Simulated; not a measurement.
Reactions of FH$_{3}$O$_{3}$Zr, SMILES `[OH][Zr]([OH])([OH])[F]`.

Gas-phase electronic energies from the program, PBE0-D4/def2-TZVP geometries. CCSD(T)/CBS adds triple-zeta CCSD(T) − MP2 to the extrapolated MP2 energy (def2 sets, frozen cores). This one scheme is used for every species. Functionals use def2-TZVPP. Elements past krypton have def2 core potentials. For Br, I, In, Mo, Zr outer-core shells are correlated without core-valence functions, which leaves a few kJ/mol of doubt a bond. Scalar relativity is left out up to krypton. One conformer a species, not always the lowest.

| reaction | r2SCAN-D4 (kJ/mol) | CCSD/CBS(def2) (kJ/mol) | ωB97X-V (kJ/mol) | CCSD(T)/CBS(def2) (kJ/mol) |
| --- | --- | --- | --- | --- |
| `[OH][Zr]([OH])([OH])[F]` + `CCCCNC` → `C[NH][Zr]([OH])([OH])[OH]` + `CCCCF` | 139 | 140 | 143 | 139 |
| `[OH][Zr]([OH])([OH])[F]` + `C#C[Si](F)(F)F` → `C#[C][Zr]([OH])([OH])[F]` + `O[Si](F)(F)F` | 19 | 20 | 23 | 19 |
| `[OH][Zr]([OH])([OH])[F]` + `CC(C)(C)I` → `[OH][Zr]([OH])([OH])[I]` + `CC(C)(C)F` | 28 | 37 | 29 | 41 |
| `[OH][Zr]([OH])([OH])[F]` + `COBBr` → `[OH][Zr]([OH])([OH])[Br]` + `COBF` | -57 | -59 | -54 | -58 |
| `[OH][Zr]([OH])([OH])[F]` + `C#[C][Zr]([Cl])([Cl])[Cl]` → `C#[C][Zr]([OH])([OH])[F]` + `[OH][Zr]([Cl])([Cl])[Cl]` | -18 | -19 | -24 | -18 |
| `[OH][Zr]([OH])([OH])[F]` + `[F][In]([SH])[SH]` → `[OH][Zr]([OH])([F])[SH]` + `[OH][In]([F])[SH]` | 93 | 98 | 97 | 94 |
| `[OH][Zr]([OH])([OH])[F]` + CH₃NH₂ → `C[NH][Zr]([OH])([OH])[OH]` + H–F | 130 | 122 | 134 | 118 |
| `[OH][Zr]([OH])([OH])[F]` + `[F][Mo](=[S])(=[S])[Cl]` → `[OH][Zr]([OH])([F])[F]` + `[OH][Mo](=[S])(=[S])[Cl]` | -39 | -36 | -38 | -37 |
| `[OH][Zr]([OH])([OH])[F]` + `CB(S)C(N)F` → `[OH][Zr]([OH])([OH])[SH]` + `CB(F)C(N)F` | 39 | 34 | 40 | 36 |
| `[OH][Zr]([OH])([OH])[F]` + `[CH3][In]([F])[C]#N` → `[CH3][Zr]([OH])([OH])[OH]` + `N#[C][In]([F])[F]` | 184 | 181 | 185 | 180 |

Largest T1 diagnostic: 0.024, for `[OH][Mo](=[S])(=[S])[Cl]`.

Wall times of runs on species here (2 to 19 atoms): PBE0-D4/def2-TZVPP single point (29 runs), 0.15 to 7.5 s each on 2 to 8 threads, plus one NVIDIA H100 GPU for 3 of the runs; CCSD(T)/def2-TZVPP single point (29 runs), 0.25 s to 9.1 min each on 2 to 8 threads, plus one NVIDIA H100 GPU for 6 of the runs. They ran on various AMD EPYC, Arm Neoverse and Intel Xeon processors (where recorded). Some hosts and some GPUs were shared, so the times are rough. The program was a development build.
